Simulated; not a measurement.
## A saddle search, step by step

CH6ClMgN, singlet, wB97X-V/def2-TZVP. Settings; a guess of the unstable mode was typed too, and convergence needs a confirmed negative curvature besides the force tolerance:

```yaml
hamiltonian: {xc: {name: wB97X-V}}
saddle:
  f_tol: 0.02
  max_steps: 40
```

Start:

```xyz
10
angstrom
Mg -0.3338 -0.7712 -0.8396
C 0.0256 -0.2121 1.2873
Cl -1.0449 -2.7121 -1.6588
H 0.2226 0.6446 0.1817
N 0.1073 1.0899 -1.1399
H -0.8375 -0.5636 1.6445
H 0.4243 0.4978 1.9328
H 0.7702 -1.0385 1.4604
H 0.8745 1.2992 -1.5011
H -0.5402 1.8606 -1.2491
```

```json
{"step": "1", "energy less the last (meV)": "960.0", "largest force component (eV/Å)": "8.653"}
{"step": "2", "energy less the last (meV)": "131.9", "largest force component (eV/Å)": "2.122"}
{"step": "3", "energy less the last (meV)": "31.9", "largest force component (eV/Å)": "0.761"}
{"step": "4", "energy less the last (meV)": "18.5", "largest force component (eV/Å)": "0.680"}
{"step": "5", "energy less the last (meV)": "12.0", "largest force component (eV/Å)": "0.543"}
{"step": "6", "energy less the last (meV)": "5.5", "largest force component (eV/Å)": "0.330"}
{"step": "7", "energy less the last (meV)": "4.5", "largest force component (eV/Å)": "0.162"}
{"step": "8", "energy less the last (meV)": "0.3", "largest force component (eV/Å)": "0.052"}
{"step": "9", "energy less the last (meV)": "0.2", "largest force component (eV/Å)": "0.031"}
{"step": "10", "energy less the last (meV)": "0.1", "largest force component (eV/Å)": "0.026"}
{"step": "11", "energy less the last (meV)": "0.1", "largest force component (eV/Å)": "0.018"}
{"step": "12", "energy less the last (meV)": "0.3", "largest force component (eV/Å)": "0.061"}
{"step": "13", "energy less the last (meV)": "0.0", "largest force component (eV/Å)": "0.023"}
{"step": "14", "energy less the last (meV)": "0.0", "largest force component (eV/Å)": "0.008"}
{"step": "15", "energy less the last (meV)": "0.0", "largest force component (eV/Å)": "0.001"}
```

Step 4, positions (Å) and forces (eV/Å):

| atom | x | y | z | Fx | Fy | Fz |
| --- | --- | --- | --- | --- | --- | --- |
| Mg1 | -0.360 | -0.798 | -0.832 | -0.326 | -0.680 | -0.111 |
| C2 | 0.079 | -0.241 | 1.285 | 0.045 | 0.139 | 0.043 |
| Cl3 | -1.050 | -2.735 | -1.651 | 0.078 | 0.149 | 0.079 |
| H4 | 0.174 | 0.656 | 0.161 | -0.026 | -0.058 | 0.176 |
| N5 | 0.093 | 1.087 | -1.116 | 0.152 | 0.404 | -0.088 |
| H6 | -0.895 | -0.568 | 1.685 | 0.061 | 0.033 | -0.059 |
| H7 | 0.429 | 0.548 | 1.960 | -0.021 | -0.071 | -0.022 |
| H8 | 0.782 | -1.077 | 1.418 | 0.008 | -0.003 | 0.019 |
| H9 | 0.972 | 1.368 | -1.534 | 0.084 | 0.081 | -0.014 |
| H10 | -0.555 | 1.853 | -1.256 | -0.056 | 0.005 | -0.023 |

Step 11, positions (Å) and forces (eV/Å):

```csv
atom,x,y,z,Fx,Fy,Fz
Mg1,-0.391,-0.824,-0.835,-0.004,-0.003,-0.018
C2,0.083,-0.244,1.277,0.008,0.004,0.007
Cl3,-1.057,-2.756,-1.640,0.001,0.000,0.005
H4,0.172,0.657,0.152,-0.004,0.003,0.000
N5,0.108,1.100,-1.112,-0.011,-0.005,0.007
H6,-0.890,-0.561,1.680,-0.005,-0.003,0.003
H7,0.435,0.547,1.946,0.000,-0.002,0.000
H8,0.781,-1.082,1.421,0.000,0.002,0.000
H9,0.991,1.412,-1.502,0.017,0.003,-0.008
H10,-0.563,1.845,-1.270,-0.002,0.001,0.002
```

Step 12, positions (Å) and forces (eV/Å):

| atom | x | y | z | Fx | Fy | Fz |
| --- | --- | --- | --- | --- | --- | --- |
| Mg1 | -0.408 | -0.819 | -0.836 | 0.003 | 0.002 | 0.002 |
| C2 | 0.087 | -0.245 | 1.276 | -0.009 | -0.008 | 0.052 |
| Cl3 | -1.088 | -2.749 | -1.632 | -0.001 | -0.001 | 0.001 |
| H4 | 0.175 | 0.656 | 0.150 | -0.002 | -0.003 | -0.003 |
| N5 | 0.112 | 1.100 | -1.113 | 0.022 | 0.026 | -0.014 |
| H6 | -0.875 | -0.621 | 1.664 | 0.061 | 0.022 | -0.017 |
| H7 | 0.379 | 0.564 | 1.955 | -0.016 | -0.050 | -0.033 |
| H8 | 0.831 | -1.043 | 1.427 | -0.037 | 0.037 | -0.002 |
| H9 | 1.001 | 1.395 | -1.502 | -0.032 | -0.007 | 0.011 |
| H10 | -0.546 | 1.857 | -1.271 | 0.012 | -0.016 | 0.004 |

Last step (15):

```tsv
atom	x (Å)	y (Å)	z (Å)
Mg1	-0.3966	-0.8217	-0.8378
C2	0.0833	-0.2445	1.2764
Cl3	-1.0659	-2.7559	-1.6333
H4	0.1719	0.6571	0.1503
N5	0.1095	1.1011	-1.1122
H6	-0.8856	-0.5798	1.6761
H7	0.4180	0.5510	1.9483
H8	0.7959	-1.0706	1.4208
H9	0.9949	1.4082	-1.5013
H10	-0.5572	1.8497	-1.2690
```

Hardware: 4 CPU threads of an Arm Neoverse V1, shared host. Wall time about 8.4 min.
